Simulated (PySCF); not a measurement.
## Correlation energy of At²⁺ (astatine, charge +2)

[Xe] 4f14 5d10 6s2 6p3, high-spin 4S determinant. Computed with PySCF 2.14 in x2c-TZVPPall (11s7p6d3f, 83 functions), with the spin-free X2C one-electron Hamiltonian (Gaussian nucleus). Frozen: [Kr] 4d10 4f14; 23 electrons correlated.

```csv
level,correlation energy (mhartree)
CCSD,-510.45
(T),-7.86
CCSD(T),-518.31
```

Diagnostics: T1 = 0.0031, D1 = 0.0120, largest double amplitude 0.035.

**Question.** Is a single reference adequate?

**Answer.** Yes, within this model without spin-orbit coupling: T1 lies below 0.03 and no double amplitude reaches 0.07.

This basis was not built for core-valence correlation, so the inner-shell part is incomplete.

Spin-orbit coupling is strong in this species, so the high-spin LS determinant is a model state.
